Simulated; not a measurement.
Gas-phase electronic energies from the program, PBE0-D4/def2-TZVP geometries. CCSD(T)/CBS adds triple-zeta CCSD(T) − MP2 to the extrapolated MP2 energy (def2 sets, frozen cores). Functionals use def2-TZVPP. One conformer a species, not always the lowest.

`N[Si]1(O)C[SiH2]1` + `C[SiH](O)O[SiH2]O` → `N[SiH]1C[SiH2]1` + `C[SiH](O)O[SiH](O)O`  (redistribution)

```json
{"level": "r2SCAN", "ΔE (kJ/mol)": "-25.1"}
{"level": "PBE0", "ΔE (kJ/mol)": "-26.0"}
{"level": "HF/def2-QZVPP", "ΔE (kJ/mol)": "-29.2"}
{"level": "MP2/CBS(def2)", "ΔE (kJ/mol)": "-24.8"}
```

Problem. What does CCSD(T)/CBS give? (An estimate is asked.)

Solution. The calculation gave: -25.8 kJ/mol. The listed levels differ from it by 0.7, -0.2, -3.4, 1.0 kJ/mol.

Largest T1 diagnostic among the species: 0.012.

In def2-TZVPP, CCSD(T) changes the Hartree–Fock value by +3.4 kJ/mol (the triples alone add +1.2 kJ/mol) and MP2 changes it by +4.4 kJ/mol. From PBE to PBE0 (25 % exact exchange), in def2-TZVPP and without D4, ΔE moves by −3.6 kJ/mol.

CCSD(T)/CBS has its own doubt, a few kJ/mol and more with outer-core shells, so smaller differences from it don't rank the levels.

Wall time of a run on species here: PBE0-D4/def2-TZVP vibrational analysis, 2.1 min. It ran on 2 threads of Intel Xeon Platinum 8581C. Shared host; development build.
